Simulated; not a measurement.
H2AlO, SMILES `[O+][AlH2]` (charge 1, multiplicity 3).

Cartesian coordinates (Å):
```xyz
4

O      1.5178     0.3296     0.0337
Al    -0.2025    -0.2422    -0.0048
H     -0.2447     1.4372    -0.0033
H     -1.0706    -1.5247    -0.0256
```
Charge +1, spin multiplicity 3.

Frozen-core energies in 6-31g from the program at a geometry from B3LYP-D3(BJ)/def2-TZVP; the HF reference has <S^2> = 2.02 and the T1 diagnostic is 0.053.

```json
[
 {"level": "HF", "energy (Ha)": "-317.49348"},
 {"level": "MP2", "energy (Ha)": "-317.58872"},
 {"level": "CCSD", "energy (Ha)": "-317.61902"},
 {"level": "CCSD(T)", "energy (Ha)": "-317.62142"}
]
```

Q: Estimate the energies of CCSDT, CCSDT(Q) and CCSDTQ, and give each level's difference from CCSDTQ.

A: 
| level | energy (Ha) | difference from CCSDTQ (mHa) |
|---|---|---|
| MP2 | -317.58872 | 34.02 |
| CCSD | -317.61902 | 3.72 |
| CCSD(T) | -317.62142 | 1.32 |
| CCSDT | -317.62234 | 0.40 |
| CCSDT(Q) | -317.62270 | 0.05 |
| CCSDTQ | -317.62274 | 0.00 |
